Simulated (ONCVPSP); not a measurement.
Configuration tests for Pa (Z = 91) (ONCV)

ONCVPSP 4.0.1 input, shortened (lines: element, Z, core and valence counts, functional; n l f; lmax; l rc ep ncon nbas qcut; lloc lpopt rc5 dvloc0; l nproj debl; icmod fcfact rcfact), PBE, scalar-relativistic:

```
  Pa 91.00   13    5        4      upf
    1    0    2.00
    2    0    2.00
    2    1    6.00
    3    0    2.00
    3    1    6.00
    3    2   10.00
    4    0    2.00
    4    1    6.00
    4    2   10.00
    4    3   14.00
    5    0    2.00
    5    1    6.00
    5    2   10.00
    5    3    2.00
    6    0    2.00
    6    1    6.00
    6    2    1.00
    7    0    2.00
    3
    0    2.65    0.00    4    9    3.50
    1    2.45    0.00    3    8    5.50
    2    3.85    0.00    4    9    3.40
    3    1.30    0.00    4    9    8.40
    4    1    0.90    0.00
    0    2    2.70
    1    3    1.50
    2    2    0.80
    3    3    3.00
    1    0.65    0.00
```

Energies are relative to the spin-unpolarised reference configuration 5f2 6s2 6p6 6d1 7s2; without spin polarisation the order of configurations can differ from experiment. Not all tests gave a result: 1 of 4 tests not solved or not reliable.

| valence configuration | charge | ΔE all-electron (eV) | error AE − PS (meV) |
| --- | --- | --- | --- |
| 5f2 6s2 6p6 6d1 7s1 | +1 | 6.589 | -5.2 |
| 5f2 6s2 6p6 6d1 7s0 | +2 | 18.414 | -20 |
| 5f2 6s2 6p6 6d1 7s1.5 | +0.5 | 2.674 | -1.9 |

Levels in the configuration 5f2 6s2 6p6 6d1 7s1:

| level | all-electron (eV) | pseudo (eV) |
| --- | --- | --- |
| 5f | -8.259 | -8.281 |
| 6s | -51.638 | -51.672 |
| 6p | -28.358 | -28.357 |
| 6d | -7.814 | -7.808 |
| 7s | -9.123 | -9.127 |

Note: ghosts flagged at negative energy: s at -266.3 eV, p at -66.1 eV; GHOST(+) flagged for s at 58.0 eV. A true bound ghost makes a file unfit for plane-wave use.

Timing: the ONCVPSP run behind this needed 7.5 s of wall time on one thread (processor not recorded).
